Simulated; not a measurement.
Reaction (redistribution): `C=C(C)BC` + `OC(F)[SeH]` → `BC(=C)C` + `CC(O)(F)[SeH]`

Computed with an electronic-structure code on PBE0-D4/def2-TZVP structures; ΔE is electronic, products minus reactants. CCSD(T)/CBS is the MP2 limit (def2-TZVPP, def2-QZVPP) plus CCSD(T) − MP2 in def2-TZVPP, frozen cores. DFT in def2-TZVPP. For Se outer-core shells are correlated without core-valence functions, which leaves a few kJ/mol of doubt a bond. Scalar relativity is left out up to krypton. One conformer a species, not always the lowest.

```json
{"species": "`C=C(C)BC`", "PBE0-D4 energy (Eh)": "-182.50620"}
{"species": "`OC(F)[SeH]`", "PBE0-D4 energy (Eh)": "-2616.11611"}
{"species": "`BC(=C)C`", "PBE0-D4 energy (Eh)": "-143.20418"}
{"species": "`CC(O)(F)[SeH]`", "PBE0-D4 energy (Eh)": "-2655.40616"}
```

(1) Work out ΔE.

Largest T1 diagnostic among the species: 0.011.

## Answers

(1) ΔE = (-143.20418) + (-2655.40616) − (-182.50620) − (-2616.11611) = 0.01197 Eh = +0.33 eV. CCSD(T)/CBS gives +0.25 eV.

Wall-clock times of runs on species here (7 to 14 atoms): PBE0-D4/def2-TZVPP single point (4 runs), 2.5 to 12 s each on 2 to 4 threads; PBE0-D4/def2-TZVP vibrational analysis (2 runs), 2 to 5.5 min each on 2 threads. They ran on AMD EPYC 7571 or Arm Neoverse V2. The hosts were shared, and the program was a development build.
